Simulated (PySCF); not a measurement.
Complete the spectrum of trimethyl phosphate

Species: trimethyl phosphate, C₃H₉O₄P.
Atom-mapped SMILES: `[CH3:1][O:2][P:3](=[O:4])([O:5][CH3:6])[O:7][CH3:8]` (hydrogens: H9, H10, H11 on C1; H12, H13, H14 on C6; H15, H16, H17 on C8)

Geometry (GFN2-xTB, Å), atoms numbered from 1 in this order:
```
atom  x, y, z in Å
C1     2.319   -1.123    0.057
O2     1.009   -1.038   -0.480
P3     0.002    0.004    0.186
O4     0.061    0.100    1.647
O5    -1.405   -0.436   -0.422
C6    -2.129   -1.450    0.256
O7     0.316    1.350   -0.609
C8    -0.200    2.560   -0.078
H9     2.964   -0.376   -0.407
H10    2.296   -0.962    1.136
H11    2.689   -2.123   -0.166
H12   -1.805   -2.435   -0.084
H13   -3.182   -1.303    0.017
H14   -1.972   -1.369    1.333
H15   -0.201    2.522    1.012
H16    0.449    3.364   -0.426
H17   -1.217    2.725   -0.436
```

The calculation used TDDFT CAM-B3LYP/def2-SVPD, vertical, gas phase, core orbitals frozen in the response (PySCF 2.14.0, density-fitted response routines).

Lowest singlets, with some entries withheld (?). Orbitals of the list HOMO-3 to LUMO+2 that lie within 0.01 eV of each other are written together with a slash and their weights summed (≥ marks a lower bound); for degenerate orbitals outside that list single weights are arbitrary.

| state | ν̃ (cm⁻¹) | f | main configurations (H = HOMO, L = LUMO) |
| --- | --- | --- | --- |
| S1 | 66580 | 0.040 | H-1/H→L (≥78%) |
| S2 | 66610 | 0.040 | H-1/H→L (≥78%) |
| S3 | ? | ? | ? |
| S4 | 72170 | 0.0076 | H-3→L (57%), H-2→L+1/L+2 (≥10%) |
| S5 | 72170 | 0.0076 | H-4→L (57%), H-2→L+1/L+2 (≥10%) |
| S6 | ? | ? | ? |
| S7 | ? | ? | ? |
| S8 | ? | ? | ? |

Problem. Fill in the withheld entries.

Solution. 
- S3: ν̃ = 69280 cm⁻¹; f = 0.0001; H-2→L (72%)
- S6: ν̃ = 74300 cm⁻¹; f = 0.019; H-1/H→L+3 (≥38%), H-2→L+1/L+2 (≥11%), H-1/H→L+1/L+2 (≥8%)
- S7: ν̃ = 74320 cm⁻¹; f = 0.019; H-1/H→L+3 (≥37%), H-2→L+1/L+2 (≥11%), H-1/H→L+1/L+2 (≥10%)
- S8: ν̃ = 74340 cm⁻¹; f = 0.023; H-1/H→L+1/L+2 (≥34%), H-2→L+3 (26%)

Problem. Where do the lowest triplets lie (Tamm–Dancoff)?

Solution. T1 7.97 eV, H-1/H→L (≥68%), H-1/H→L+4 (≥12%); T2 7.98 eV, H-1/H→L (≥68%), H-1/H→L+4 (≥12%); T3 8.34 eV, H-2→L (59%), H-2→L+3 (16%). E(S1) − E(T1) = +0.28 eV.

Problem. How far apart are S3 and S4, in eV and cm⁻¹?

Solution. 8.947 − 8.590 = 0.357 eV, or about 2890 cm⁻¹.

Problem. What is the mean static polarisability from the same response equations?

Solution. 71.9 au (10.65 Å³), with principal values 62.4, 76.6 and 76.6 au.

One conformer stands for the species.

Run time: the TDDFT CAM-B3LYP/def2-SVPD run behind this (17 atoms in its input) took 64 s (wall time) on one thread (processor not recorded).
